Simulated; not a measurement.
The numbers below are computed, except where a source is named.
Question: Ionisation of Bh+, [Rn] 5f14 6d4 7s2, to Bh2+, [Rn] 5f14 6d4 7s1, under several functionals. Scalar-relativistic Kohn-Sham, spin-polarised, spherical densities, point nucleus; open shells are filled with parallel spins first (spin-orbit coupling, left out, can overturn this in heavy ions); a radial shooting solver on a logarithmic mesh with Libxc functionals. Known Delta-SCF values: OLYP 17.142 eV; XLYP 17.786 eV; B86b exchange with PBE correlation 17.362 eV. What does LDA (Slater exchange, VWN5 correlation) give, and what is its highest occupied eigenvalue?

Answer: 17.872 eV by Delta-SCF; the 6d eigenvalue is -14.041 eV. NIST: 17.5 eV (semi-empirical).

Time and hardware: 14 timed runs behind this took 0.41 to 0.46 s of wall time each (median 0.45 s), on one thread (processor not recorded).
